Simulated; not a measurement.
Wavefunction ladder for `C=C[SiH](O)I`

```xyz
10

C    -0.2599    0.8741    1.4306
C    -0.2356   -0.3480    0.9053
Si    0.4230   -0.6710   -0.7903
O     0.8058    0.7118   -1.5785
I    -1.3109   -1.9023   -2.0215
H    -0.6465    1.0666    2.4272
H     0.1120    1.7356    0.8835
H    -0.6167   -1.1835    1.4892
H     1.6396   -1.5091   -0.7907
H     0.0892    1.2257   -1.9548
```

The species carries charge 0 and has multiplicity 1. Correlated methods include outer-core shells of I, which these sets cover unevenly. I: def2 effective core potential. The geometry is a stationary point of PBE0-D4/def2-TZVP. It is one conformer, not always the lowest. Frozen core, restricted reference, the Gaussian-basis code of the program.

| basis | HF (Eh) | MP2 corr. | CCSD corr. | (T) | CCSD(T) total |
| --- | --- | --- | --- | --- | --- |
| def2-SVP | ? | -0.66203 | ? | ? | ? |
| def2-TZVPP | -739.26137 | -1.17674 | -1.17655 | ? | ? |
| def2-QZVPP | -739.27884 | -1.39823 | – | – | – |

(1) Fill in the withheld values. (Estimate.)

Answers

(1) The program gave: def2-SVP HF (Eh): -738.95724; def2-SVP CCSD corr.: -0.70632; def2-SVP (T): -0.02076; def2-SVP CCSD(T) total: -739.68432; def2-TZVPP (T): -0.04014; def2-TZVPP CCSD(T) total: -740.47806.

Wall times of runs on this molecule (10 atoms): PBE0-D4/def2-SVP single point, 1.2 s; PBE0-D4/def2-TZVPP single point, 3 s; PBE0-D4/def2-QZVPP single point, 8.5 s; MP2/def2-QZVPP single point, 20 s; PBE0-D4/def2-TZVP vibrational analysis, 2.5 min; CCSD(T)/def2-TZVPP single point, 4.1 min. They ran on 4 threads of Arm Neoverse V2. The hosts were shared, and the program was a development build.
